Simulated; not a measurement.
One group Y is varied and pulled off as a radical: drum (HSn)5(YSn)O6(HCO2)6. All species are isolated molecules in the gas phase. Each species was relaxed from one start; no search for lower structures was made at this level. In the def2 sets, heavy atoms carry core potentials. Strings in code marks are SMILES.

Level of theory: the program with CAM-B3LYP-D3(BJ)/def2-SVP // PBE-D3(BJ)/def2-SVP. All candidates: neutral, multiplicity 1.

HOMO–LUMO gap: 6.96 eV
HOMO: -7.74 eV
vertical electron affinity (Delta-SCF): 0.45 eV

Which member has these values?
A. drum (HSn)5(benzylSn)O6(HCO2)6
B. drum (HSn)5(tert-butylSn)O6(HCO2)6
C. drum (HSn)5(allylSn)O6(HCO2)6
D. drum (HSn)5(isopropylSn)O6(HCO2)6

A, drum (HSn)5(benzylSn)O6(HCO2)6. The others give drum (HSn)5(allylSn)O6(HCO2)6: 7.54 eV, -8.28 eV, 0.38 eV; drum (HSn)5(tert-butylSn)O6(HCO2)6: 7.92 eV, -8.65 eV, 0.39 eV; drum (HSn)5(isopropylSn)O6(HCO2)6: 8.12 eV, -8.82 eV, 0.35 eV
